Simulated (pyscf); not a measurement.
# Hydrogen shift: `[O]=[C]([OH])[OH]` → `[O]=[C]([OH])[OH]`

Gas phase, singlet surface, charge 0. Bonds broken: O4–H5. Bonds formed: O1–H5. Single points on ωB97X-D3(BJ)/def2-SVP structures (PySCF, gas phase). Correlated levels are frozen-core, on RHF or UHF. ΔMP2 is the change of the MP2 total energy from the triple- to the quadruple-zeta basis.

Transition state (Å):

```xyz
6

O      1.7054     1.2439     1.3618
C      0.6159     0.6294     1.6043
O      0.1034    -0.3117     0.8489
O      0.0837     1.0415     2.6722
H      1.1947     1.6924     2.4574
H      0.6895    -0.4520     0.0911
```

One imaginary mode, 1950i cm⁻¹; descent along it reached the two sides named, in the forms told below.

```
bond   change  reactant side (Å)  saddle  product side
-----  ------  -----------------  ------  ------------
O4–H5  breaks              0.968   1.305         2.318
O1–H5   forms              2.304   1.289         0.968
```

Electronic energies relative to the reactant's lowest minimum found (kcal/mol):

```csv
level,barrier,reaction energy,reverse barrier
ωB97X-D3(BJ)/def2-TZVP,38.8,0.0,38.8
PBE/def2-TZVP,32.9,0.0,32.9
r²SCAN/def2-TZVP,36.0,0.0,36.0
B3LYP-D3(BJ)/def2-TZVP,38.4,0.0,38.4
PBE0-D3(BJ)/def2-TZVP,36.8,0.0,36.8
M06-2X/def2-TZVP,38.9,0.0,38.9
ωB97M-D3(BJ)/def2-TZVP,38.2,0.0,38.2
HF/def2-TZVP,50.6,0.0,50.6
MP2/def2-QZVPP,37.3,0.0,37.3
CCSD/def2-TZVPP,41.1,0.0,41.1
CCSD(T)/def2-TZVPP,38.9,0.0,38.9
CCSD(T)/def2-TZVPP + ΔMP2(QZVPP),38.9,0.0,38.9
```

With CCSD(T)/def2-TZVPP + ΔMP2(QZVPP) energies and thermal terms (ideal gas, 1 atm, RRHO with modes under 100 cm⁻¹ raised to 100, one conformer, R ln 2 for chiral ones without a mode under 150 cm⁻¹), in kcal/mol:

```
T (K)   ΔH‡   ΔG‡   ΔH   ΔG
-----  ----  ----  ---  ---
298    35.9  35.7  0.0  0.0
600    35.4  35.6  0.0  0.0
900    35.0  35.8  0.0  0.0
1200   34.6  36.1  0.0  0.0
```

On the product side the descent ends in the cis–trans conformer of carbonic acid (one OH turned away from the C=O), 1.8 kcal/mol over the lowest minimum found and 37.0 kcal/mol under the saddle at ωB97X-D3(BJ)/def2-TZVP. One saddle was located; it need not be the lowest between these sides. The CCSD(T) − MP2 part came from the unnamed code, without density fitting, on the same reference.
